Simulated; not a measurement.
CHClGeO, SMILES `O=[CH][Ge][Cl]` (charge 0, multiplicity 3).

Cartesian coordinates (Å):
```xyz
5

O     -1.9593    -0.3173     0.2340
C     -0.8300    -0.0249    -0.0161
Ge     0.8989    -0.7690     0.8547
Cl     2.3866     0.4004    -0.2994
H     -0.4963     0.7107    -0.7732
```
Charge 0, spin multiplicity 3.

**Question.** Give the CASSCF energy and the corrected energy for frozen-core fic-MRCISD+Q@CASSCF(2e,2o)/cc-pVTZ // B3LYP-D3(BJ)/def2-TZVP.

**Answer.** 
| Quantity | Result |
|---|---|
| CASSCF energy | -2648.2401 Ha |
| corrected energy | -2648.9830 Ha |
| weight of the reference | 0.852 |

A triplet with two electrons in two orbitals is a single configuration, so both natural occupations are 1 by construction and the CASSCF energy equals the ROHF energy.
